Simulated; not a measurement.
Consider the redistribution: `[NH2][Cd][OH]` + `CC(C)O[SiH](F)Cl` → `CC(C)[O][Cd][OH]` + `N[SiH](F)Cl`.

Program: an electronic-structure code. Geometries: PBE0-D4/def2-TZVP. ΔE: electronic, gas phase. CCSD(T)/CBS adds triple-zeta CCSD(T) − MP2 to the extrapolated MP2 energy (def2 sets, frozen cores). Functionals use def2-TZVPP. B3LYP here is the variant with VWN-RPA as its local correlation; programs differ in this. def2 core potentials past Kr. For Cd outer-core shells are correlated without core-valence functions, which leaves a few kJ/mol of doubt a bond. One conformer a species, not always the lowest.

```csv
level,ΔE (kJ/mol),difference from CCSD(T)/CBS
PBE-D4,34.9,-4.6
r2SCAN-D4,35.9,-3.6
PBE0-D4,37.4,-2.1
ωB97X-V,37.5,-2.0
ωB97M-V,38.9,-0.6
B2PLYP,38.6,-0.9
PBE,33.4,-6.1
r2SCAN,35.0,-4.5
PBE0,35.8,-3.7
B3LYP,37.9,-1.6
HF/def2-TZVPP,39.0,-0.5
CCSD/def2-TZVPP,40.4,0.9
CCSD(T)/def2-TZVPP,39.8,0.3
SCS-MP2/def2-QZVPP,42.0,2.5
MP2/CBS(def2),43.0,3.5
CCSD/CBS(def2),40.1,0.6
CCSD(T)/CBS,39.5,0
```

Largest T1 diagnostic among the species: 0.016.

CCSD(T)/CBS has its own doubt, a few kJ/mol and more with outer-core shells, so smaller differences from it don't rank the levels.

Wall-clock times of runs on species here: PBE0-D4/def2-TZVP vibrational analysis (3 runs), 39 s to 2.3 min each. They ran on 2 threads of AMD EPYC 7R13 (where recorded), plus one NVIDIA H100 GPU for one of the runs. Some shared hosts and GPUs; development build.
